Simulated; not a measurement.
Starting geometry of a relaxation: BH(SiH3)2, start shape: T-shaped; pre-relaxed with PBE0-D3(BJ)/def2-TZVP. The geometry shown is the pre-relaxed one.

```xyz
10

B     -0.5484     0.0000     0.6125
H     -1.4065     0.0000     1.4472
Si    -1.1554     0.0000    -1.3028
H     -0.0511     0.0000    -2.2998
H     -2.0012    -1.2057    -1.5422
H     -2.0012     1.2057    -1.5422
Si     1.3961     0.0000     1.1030
H      1.7087     0.0000     2.5574
H      2.0296    -1.2011     0.4836
H      2.0296     1.2011     0.4836
```
Charge 0, spin multiplicity 1.

Question: Where does a relaxation with frozen-core MP2/def2-TZVP, restricted as run take it?

Answer: After 4 energy evaluations the energy has fallen by 0.14 kcal/mol and the intended bonds are there, in a shape that is trigonal planar. The end point (Cs): first-order saddle, 64i cm⁻¹. The lowest imaginary mode moves mainly H8, H9, H10, H5, H6. The symmetry of the start probably held the run here.
Pushed off the saddle, the structure relaxes by a further 0.14 kcal/mol and now the bonds are those of the previous point, in a shape that is trigonal planar (now against before: another conformation, H–Si–B–Si torsions 26/91/92/150° against 0/58/121/180°). The end point (C2): minimum.

Final distances B1–H2 1.194 Å, B1–Si3 2.017 Å, B1–Si7 2.017 Å; angles at B1 119, 119, 122°.

Bonds are judged by distance (1.2 times the sum of covalent radii, 1.32 for bridging hydrogen, 1.5 where pieces are held stiffly; atoms across a flat four-ring of two O, N, S or halogen bridges, and doubly bridged s-block atoms, are not joined).
